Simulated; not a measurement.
Species: Rn. Configuration: [Hg] 6p5 5f1 (not the ground configuration).

Method: Dirac Kohn-Sham, PBE, spin-unpolarised, spherical densities, point nucleus; open shells fill j = l - 1/2 first; computed with a radial shooting solver on a logarithmic mesh with Libxc functionals.

Energy parts (eV):
part                       energy
total                  -642759.75
kinetic                 763042.41
electron-nucleus      -1638414.22
Hartree                 244153.84
exchange-correlation    -11541.78

Orbitals (lengths in bohr, moments of r in powers of bohr):
orbital,occ.,eigenvalue (eV),<r^2>
1s1/2,2,-98462.82,0.0003148
2s1/2,2,-17917.33,0.004692
2p1/2,2,-17234.13,0.003277
2p3/2,4,-14482.40,0.004452
3s1/2,2,-4398.790,0.03036
3p1/2,2,-4089.979,0.02747
3p3/2,4,-3467.574,0.03371
3d3/2,4,-2968.426,0.02553
3d5/2,6,-2838.185,0.02721
4s1/2,2,-1054.035,0.1435
4p1/2,2,-918.1124,0.1446
4p3/2,4,-761.6708,0.1742
4d3/2,4,-542.3490,0.1777
4d5/2,6,-513.2182,0.1875
4f5/2,6,-226.9628,0.1937
4f7/2,8,-219.9228,0.1992
5s1/2,2,-208.1026,0.6626
5p1/2,2,-158.9267,0.7407
5p3/2,4,-126.2382,0.9020
5d3/2,4,-55.9315,1.279
5d5/2,6,-51.5088,1.365
6s1/2,2,-28.6630,3.809
6p1/2,2,-16.9241,5.257
6p3/2,3,-12.9901,6.771
5f5/2,1,-0.4313,320.1
5f7/2,0,-0.4313,320.2

The highest occupied level is 5f5/2 at -0.431 eV. The density falls to 0.001 e/bohr^3 at r = 4.27 bohr.

Run time: the calculation behind this took 0.28 s of wall time on one thread (processor not recorded).
